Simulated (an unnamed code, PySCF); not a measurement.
In(F)2(OH)(OH2) (F2H3InO2), SMILES O.[OH][In]([F])[F] (of its parts, which are bonded in the computed structure), neutral, multiplicity 1.

Geometry: B3LYP-D3(BJ)/def2-SVP. The def2 effective core potentials stand for the cores of In; spin–orbit coupling is left out. Other conformers were not sampled.

Vertical ionisation energy (IE) and electron affinity (EA) in eV. Rows of orbital energies are one-electron estimates. Where ΔSCF, EOM or ADC give a negative EA the extra electron is unbound and the value depends on the basis.

```json
[
 {"level": "−ε(HOMO), −ε(LUMO), M06-2X/def2-TZVP (PySCF)", "IE": "[?]", "EA": "[?]"},
 {"level": "−ε(HOMO), −ε(LUMO), PBE/def2-TZVP (PySCF)", "IE": "7.29", "EA": "3.13"},
 {"level": "ΔSCF, PBE0/def2-SVPD (unnamed code), final states of multiplicity 2 and 2", "IE": "11.64", "EA": "0.67"},
 {"level": "ΔSCF, PBE/def2-SVPD (unnamed code), final states of multiplicity 2 and 2", "IE": "11.10", "EA": "0.84"}
]
```

### Question
What belongs in the gaps? (Estimate from the structure and the level; the computed values follow.)

### Answer

- −ε(HOMO), −ε(LUMO), M06-2X/def2-TZVP (PySCF), IE: 10.87
- −ε(HOMO), −ε(LUMO), M06-2X/def2-TZVP (PySCF), EA: 1.39

### Question
What vertical singlet–triplet gap does ΔSCF give with PBE0/def2-SVPD (unnamed code) and with PBE/def2-SVPD (unnamed code)? (The exact figures need the calculation; the answer reports its results.)

### Answer
5.03 and 4.60 eV (triplet above singlet where positive).
